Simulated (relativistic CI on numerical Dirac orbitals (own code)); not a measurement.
# Energy levels of Rf²⁹⁺

These numbers are calculated, not measured: Dirac-Coulomb-Breit CI, KLI orbitals optimised for each configuration, QED by a radiative potential, unscaled Slater integrals (own radial code, finite nucleus).

CI space (outside the closed core [Kr] 4d10): 4f¹⁴5s²5p⁶5d⁷, 4f¹⁴5s²5p⁶5d⁶5f, 4f¹⁴5s²5p⁵5d⁸, 4f¹⁴5s²5p⁶5d⁶6s, 4f¹⁴5s²5p⁶5d⁶5g, 4f¹⁴5s²5p⁵5d⁷5f, 4f¹⁴5s5p⁶5d⁸, 4f¹⁴5s²5p⁶5d⁶6p, 4f¹⁴5s²5p⁶5d⁵5f6s, 4f¹⁴5s²5p⁵5d⁷5g, 4f¹⁴5s5p⁶5d⁷5f, 4f¹⁴5s²5p⁶5d⁵6s6p, 4f¹⁴5s²5p⁶5d⁶6d, 4f¹⁴5s²5p⁵5d⁷6s, 4f¹⁴5s²5p⁶5d⁶7s, 4f¹⁴5s5p⁶5d⁷6s, 4f¹³5s²5p⁶5d⁸, 4f¹⁴5s²5p⁶5d⁵6s², 4f¹⁴5s²5p⁶5d⁴5f6s², 4f¹⁴5s²5p⁶5d⁴5g6s², 4f¹⁴5s²5p⁵5d⁵5f6s², 4f¹⁴5p⁶5d⁹, 4f¹⁴5p⁵5d¹⁰, 4f¹⁴5p⁵5d⁹5f. Double excitations out of closed p, d and f shells are left out; levels of such configurations are missing from the list, as are those of other unlisted configurations, and high levels can miss mixing partners. These lack a partner that the ground configuration has and come out too high: 4f¹⁴5s²5p⁵5d⁷5g, 4f¹⁴5s²5p⁵5d⁷6s, 4f¹³5s²5p⁶5d⁸.

The lowest level is 4f¹⁴5s²5p⁶5d⁷ ⁴F9/2, with 56 % of that term; Hund's rules for 4f¹⁴5s²5p⁶5d⁷ give ⁴F with J = 9/2, in agreement.

```csv
No.,Configuration,Term,J,E (cm⁻¹),%,Next component (%),Lifetime (s)
1,4f¹⁴5s²5p⁶5d⁷,⁴F,9/2,0,56,37 ²G,
2,4f¹⁴5s²5p⁶5d⁷,²P,3/2,29467,49,28 ²D,
3,4f¹⁴5s²5p⁶5d⁷,²D,5/2,49927,49,24 ⁴P,4.95e-01
4,4f¹⁴5s²5p⁶5d⁷,⁴F,7/2,180299,84,14 ²G,6.62e-06
5,4f¹⁴5s²5p⁶5d⁷,⁴F,9/2,196987,37,37 ²H,1.12e-05
6,4f¹⁴5s²5p⁶5d⁷,⁴P,3/2,203673,37,30 ²D,7.60e-06
7,4f¹⁴5s²5p⁶5d⁷,⁴P,5/2,206905,57,21 ⁴F,1.30e-05
8,4f¹⁴5s²5p⁶5d⁷,⁴P,1/2,211900,50,49 ²P,9.66e-06
9,4f¹⁴5s²5p⁶5d⁷,²H,11/2,216561,99,1 4f¹⁴5s²5p⁵5d⁷5f ²H,1.26e-04
10,4f¹⁴5s²5p⁶5d⁷,²F,7/2,232320,56,41 ²G,5.12e-05
11,4f¹⁴5s²5p⁶5d⁷,²F,5/2,240635,59,33 ²D,2.77e-05
12,4f¹⁴5s²5p⁶5d⁷,²D,3/2,287827,87,6 ⁴F,1.63e-05
13,4f¹⁴5s²5p⁶5d⁷,⁴F,5/2,379771,64,31 ²D,3.46e-06
14,4f¹⁴5s²5p⁶5d⁷,⁴P,3/2,387651,37,34 ⁴F,4.26e-06
15,4f¹⁴5s²5p⁶5d⁷,²H,9/2,400963,56,37 ²G,6.50e-06
16,4f¹⁴5s²5p⁶5d⁷,²P,1/2,401785,50,49 ⁴P,5.53e-06
17,4f¹⁴5s²5p⁶5d⁷,²G,7/2,407215,45,42 ²F,6.43e-06
18,4f¹⁴5s²5p⁶5d⁷,²D,5/2,465729,68,21 ²F,4.80e-06
19,4f¹⁴5s²5p⁶5d⁷,²D,3/2,597146,53,25 ⁴F,2.45e-06
20,5p⁵5d⁸(3F),⁴G°,11/2,1312631,86,9 ²H°,1.14e-10
21,5p⁵5d⁸(3F),⁴F°,9/2,1323097,42,25 ²G°,3.98e-11
22,5p⁵5d⁸(1D),²D°,5/2,1323442,50,16 ²F°,5.46e-11
23,5p⁵5d⁸(1D),²P°,1/2,1335161,37,22 ²S°,3.27e-11
24,5p⁵5d⁸(1D),²F°,7/2,1338436,47,38 ⁴D°,8.61e-11
25,5p⁵5d⁸(3F),⁴D°,7/2,1346033,17,15 ²F°,4.21e-11
26,5d⁶(3F)5f,⁴G°,9/2,1361982,21,19 ²H°,9.45e-11
27,5p⁵5d⁸(1D),²P°,3/2,1362036,19,13 4f¹⁴5s²5p⁶5d⁶5f ²P°,3.73e-11
28,5d⁶(3F)5f,⁴H°,11/2,1368095,22,20 ⁴G°,5.28e-10
29,5d⁶(3F)5f,⁴D°,5/2,1374678,17,17 ⁴F°,4.19e-10
30,5d⁶(3P)5f,⁴D°,3/2,1382387,25,14 ⁴P°,6.89e-10
31,5d⁶(3P)5f,⁴D°,1/2,1385083,53,27 ²P°,2.15e-10
32,5d⁶(3P)5f,⁴F°,5/2,1386807,17,15 ²F°,5.61e-10
33,5d⁶(3F)5f,⁴H°,13/2,1389091,25,17 ⁴I°,1.25e-07
34,4f¹⁴5s²5p⁶5d⁶5f,²G°,7/2,1400230,18,13 ²F°,1.92e-11
35,5d⁶(3P)5f,²G°,9/2,1402681,20,19 ²H°,1.75e-10
36,5d⁶(3P)5f,⁴F°,7/2,1409041,24,16 ⁴G°,9.83e-11
37,5p⁵5d⁸(1S),²P°,3/2,1410505,20,16 4f¹⁴5s²5p⁶5d⁶5f ²D°,5.09e-11
38,5p⁵5d⁸(3F),²D°,5/2,1420299,32,9 ²F°,2.16e-11
39,5d⁶(3F)5f,⁴H°,13/2,1422367,32,26 ²I°,4.76e-07
40,5p⁵5d⁸(1S),²P°,3/2,1424346,35,13 ²D°,2.69e-11
41,5d⁶(3F)5f,⁴I°,15/2,1427983,41,31 ⁶H°,1.13e-03
42,4f¹⁴5s²5p⁶5d⁶5f,⁴F°,7/2,1434396,21,19 ⁴D°,9.79e-12
43,5d⁶(1S)5f,²F°,5/2,1446399,31,23 ⁴G°,4.70e-11
44,5d⁶(3P)5f,⁴G°,11/2,1447928,39,19 ²H°,4.88e-09
45,5d⁶(3P)5f,⁴F°,9/2,1451566,32,23 ²G°,3.09e-10
46,5d⁶(3F)5f,⁴F°,9/2,1457569,19,18 ²G°,6.09e-12
47,5d⁶(3P)5f,⁴D°,3/2,1472410,30,18 ²D°,6.95e-12
48,5d⁶(1G)5f,²I°,11/2,1474722,16,15 ⁴H°,5.01e-12
49,5d⁶(3F)5f,⁴P°,1/2,1477661,26,24 ⁴D°,7.45e-12
50,4f¹⁴5s²5p⁶5d⁶5f,²F°,5/2,1487599,17,17 ⁴F°,8.20e-12
51,5d⁶(1G)5f,²D°,3/2,1501491,18,14 ⁶P°,5.87e-12
52,5p⁵5d⁸(3F),⁴G°,9/2,1503437,48,25 ²G°,5.71e-11
53,5p⁵5d⁸(3F),⁴F°,7/2,1503532,30,17 ⁴D°,5.87e-11
54,5d⁶(1S)5f,²F°,7/2,1509581,28,20 ⁴D°,1.28e-10
55,5p⁵5d⁸(3F),⁴D°,5/2,1510290,27,14 4f¹⁴5s²5p⁶5d⁶5f ⁴D°,1.74e-11
56,5d⁶(3P)5f,⁴G°,5/2,1512632,19,19 ²F°,5.80e-12
57,5p⁵5d⁸(3P),²S°,1/2,1515234,23,18 ⁴D°,2.32e-11
58,5p⁵5d⁸(3F),²D°,3/2,1515665,32,24 ⁴D°,3.55e-11
59,5d⁶(3P)5f,⁴F°,7/2,1516209,19,17 ²G°,5.55e-12
60,5d⁶(5D)5f,⁶G°,7/2,1523697,21,19 ⁴G°,1.22e-10
61,5p⁵5d⁸(3P),⁴S°,3/2,1526162,17,10 4f¹⁴5s²5p⁶5d⁶5f ⁴S°,3.26e-11
62,5p⁵5d⁸(3P),⁴P°,5/2,1530838,37,11 ⁴D°,6.04e-11
63,5d⁶(5D)5f,⁶G°,9/2,1532528,23,20 ⁴I°,1.65e-10
64,5p⁵5d⁸(1G),²G°,7/2,1536230,21,14 ²F°,6.03e-11
65,5d⁶(5D)5f,⁶D°,1/2,1537083,47,22 ⁴P°,1.57e-10
66,5p⁵5d⁸(3P),⁴D°,5/2,1539413,29,21 ²F°,3.50e-11
67,5p⁵5d⁸(3F),²G°,7/2,1542475,17,14 ²F°,7.43e-11
68,5d⁶(3H)5f,⁴I°,11/2,1542580,33,19 ⁴H°,4.62e-10
69,5d⁶(5D)5f,⁴F°,9/2,1545997,20,18 ²G°,1.11e-10
70,5d⁶(5D)5f,⁶G°,3/2,1546076,17,16 ⁶D°,5.24e-11
```

Energies count from the lowest computed level; ° marks odd parity; lifetimes are radiative, by E1, M1, E2, M2, E3 decay to levels of this space only; some are left blank where a channel outside the calculation adds to the decay or the decay crosses a small, uncertain gap. Percentages are summed over parent terms; the parents shown are those of the largest component, closed shells are left out there.

The mean weight of the leading LS term, summed over parents, in these 70 levels is 36 %, and that of the leading jj configuration (from the same eigenvectors) 78 %, so jj coupling describes them better and the LS labels are nominal.

At this charge energies of transitions that change n are usually good to better than 1 %, and those within a shell (Δn = 0) to a few per cent. Terms inside the open d or f shell come out 10 to 20 % too wide with unscaled integrals.

LS names give the leading component of a level, which can be under half, so a name can repeat, a term be missing and a line seem to break the LS rules.

The calculation behind this took 11 s of wall time on one thread of AMD EPYC 7B13 (Zen 3). The host was shared with other jobs, which can slow a run.
